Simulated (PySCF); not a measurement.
Isomers of C6H12O3.

All values: PBE0/pcSseg-1 (PySCF) at GFN2-xTB geometries, gas phase, one conformer each.

**Question.** Rank by the highest IAO charge on any atom, highest value first.
A. `[CH3:1][CH:2]([CH3:3])[CH:4]1[O:5][CH2:6][O:7][CH2:8][O:9]1` with C1–C2–C4–O5 58°, C2–C4–O5–C6 -176°, C4–O5–C6–O7 57°, O5–C6–O7–C8 -56°, C6–O7–C8–O9 56°
B. `[CH3:1][CH2:2][CH2:3][O:4][C:5](=[O:6])[C@H:7]([CH3:8])[OH:9]` with C1–C2–C3–O4 175°, C2–C3–O4–C5 82°, C3–O4–C5–O6 1°, O4–C5–C7–C8 -74°, C5–C7–O9–H 25° (propyl lactate)
C. `[CH3:1][CH2:2][O:3][C:4](=[O:5])[O:6][CH:7]([CH3:8])[CH3:9]` with C1–C2–O3–C4 83°, C2–O3–C4–O5 3°, O3–C4–O6–C7 -179°, C4–O6–C7–C8 -128°
D. `[CH3:1][CH2:2][O:3][C:4](=[O:5])[CH2:6][CH2:7][O:8][CH3:9]` with C1–C2–O3–C4 -83°, C2–O3–C4–O5 1°, O3–C4–C6–C7 101°, C4–C6–C7–O8 -55°, C6–C7–O8–C9 -69°

**Answer.** C (+0.661 e), D (+0.527 e), B (+0.506 e), A (+0.261 e).

**Question.** Rank by dipole moment, highest first.
A. `[CH3:1][CH2:2][O:3][C:4](=[O:5])[CH2:6][CH2:7][O:8][CH3:9]` with C1–C2–O3–C4 -83°, C2–O3–C4–O5 1°, O3–C4–C6–C7 101°, C4–C6–C7–O8 -55°, C6–C7–O8–C9 -69°
B. `[CH3:1][CH:2]([CH3:3])[O:4][C:5](=[O:6])[C@H:7]([CH3:8])[OH:9]` with C1–C2–O4–C5 155°, C2–O4–C5–O6 -1°, O4–C5–C7–C8 -71°, C5–C7–O9–H 21°
C. `[CH3:1][CH2:2][O:3][C:4](=[O:5])[O:6][CH:7]([CH3:8])[CH3:9]` with C1–C2–O3–C4 83°, C2–O3–C4–O5 3°, O3–C4–O6–C7 -179°, C4–O6–C7–C8 -128°
D. `[CH3:1][CH2:2][CH2:3][O:4][C:5](=[O:6])[C@H:7]([CH3:8])[OH:9]` with C1–C2–C3–O4 175°, C2–C3–O4–C5 82°, C3–O4–C5–O6 1°, O4–C5–C7–C8 -74°, C5–C7–O9–H 25° (propyl lactate)
E. `[CH3:1][CH:2]([CH3:3])[CH:4]1[O:5][CH2:6][O:7][CH2:8][O:9]1` with C1–C2–C4–O5 58°, C2–C4–O5–C6 -176°, C4–O5–C6–O7 57°, O5–C6–O7–C8 -56°, C6–O7–C8–O9 56°

**Answer.** B (3.27 D), D (2.96 D), A (2.65 D), E (1.74 D), C (0.42 D).

**Question.** Rank by the lowest Hirshfeld charge on any atom, lowest value first.
A. `[CH3:1][CH:2]([CH3:3])[CH:4]1[O:5][CH2:6][O:7][CH2:8][O:9]1` with C1–C2–C4–O5 58°, C2–C4–O5–C6 -176°, C4–O5–C6–O7 57°, O5–C6–O7–C8 -56°, C6–O7–C8–O9 56°
B. `[CH3:1][CH2:2][CH2:3][O:4][C:5](=[O:6])[C@H:7]([CH3:8])[OH:9]` with C1–C2–C3–O4 175°, C2–C3–O4–C5 82°, C3–O4–C5–O6 1°, O4–C5–C7–C8 -74°, C5–C7–O9–H 25°
C. `[CH3:1][CH2:2][O:3][C:4](=[O:5])[O:6][CH:7]([CH3:8])[CH3:9]` with C1–C2–O3–C4 83°, C2–O3–C4–O5 3°, O3–C4–O6–C7 -179°, C4–O6–C7–C8 -128°
D. `[CH3:1][CH2:2][O:3][C:4](=[O:5])[CH2:6][CH2:7][O:8][CH3:9]` with C1–C2–O3–C4 -83°, C2–O3–C4–O5 1°, O3–C4–C6–C7 101°, C4–C6–C7–O8 -55°, C6–C7–O8–C9 -69° (ethyl 3-methoxypropanoate)

**Answer.** C (-0.275 e), D (-0.259 e), B (-0.244 e), A (-0.157 e).

All values together:

| SMILES | μ (D) | HOMO (eV) | LUMO (eV) | lowest IAO charge (e) | highest IAO charge (e) | lowest Hirshfeld charge (e) | highest Hirshfeld charge (e) |
| --- | --- | --- | --- | --- | --- | --- | --- |
| CCOC(=O)OC(C)C | 0.42 | -8.32 | 1.35 | -0.519 (O) | +0.661 (C) | -0.275 (O) | +0.264 (C) |
| CC(C)C1OCOCO1 | 1.74 | -8.00 | 1.53 | -0.422 (C) | +0.261 (C) | -0.157 (O) | +0.108 (C) |
| CCCOC(=O)[C@H](C)O | 2.96 | -7.82 | 0.11 | -0.551 (O) | +0.506 (C) | -0.244 (O) | +0.215 (C) |
| CC(C)OC(=O)[C@H](C)O | 3.27 | -7.80 | 0.15 | -0.552 (O) | +0.506 (C) | -0.245 (O) | +0.214 (C) |
| COC(=O)OCC(C)C | 0.34 | -8.32 | 1.23 | -0.514 (O) | +0.662 (C) | -0.272 (O) | +0.265 (C) |
| CCOC(=O)CCOC | 2.65 | -7.50 | 0.37 | -0.474 (O) | +0.527 (C) | -0.259 (O) | +0.215 (C) |

Conformers: `[CH3:1][CH2:2][O:3][C:4](=[O:5])[O:6][CH:7]([CH3:8])[CH3:9]` with C1–C2–O3–C4 83°, C2–O3–C4–O5 3°, O3–C4–O6–C7 -179°, C4–O6–C7–C8 -128°; `[CH3:1][CH:2]([CH3:3])[CH:4]1[O:5][CH2:6][O:7][CH2:8][O:9]1` with C1–C2–C4–O5 58°, C2–C4–O5–C6 -176°, C4–O5–C6–O7 57°, O5–C6–O7–C8 -56°, C6–O7–C8–O9 56°; `[CH3:1][CH2:2][CH2:3][O:4][C:5](=[O:6])[C@H:7]([CH3:8])[OH:9]` with C1–C2–C3–O4 175°, C2–C3–O4–C5 82°, C3–O4–C5–O6 1°, O4–C5–C7–C8 -74°, C5–C7–O9–H 25°; `[CH3:1][CH:2]([CH3:3])[O:4][C:5](=[O:6])[C@H:7]([CH3:8])[OH:9]` with C1–C2–O4–C5 155°, C2–O4–C5–O6 -1°, O4–C5–C7–C8 -71°, C5–C7–O9–H 21°; `[CH3:1][O:2][C:3](=[O:4])[O:5][CH2:6][CH:7]([CH3:8])[CH3:9]` with C1–O2–C3–O4 1°, O2–C3–O5–C6 178°, C3–O5–C6–C7 -80°, O5–C6–C7–C8 -61°; `[CH3:1][CH2:2][O:3][C:4](=[O:5])[CH2:6][CH2:7][O:8][CH3:9]` with C1–C2–O3–C4 -83°, C2–O3–C4–O5 1°, O3–C4–C6–C7 101°, C4–C6–C7–O8 -55°, C6–C7–O8–C9 -69°.

Run times: 6 timed runs behind this (PBE0/pcSseg-1 NMR shielding; inputs of 21 atoms) took 47 s to 2.1 min of wall time each (median 54 s), on one thread of Arm Neoverse V1 (where recorded). Some hosts were shared, so the times are rough.
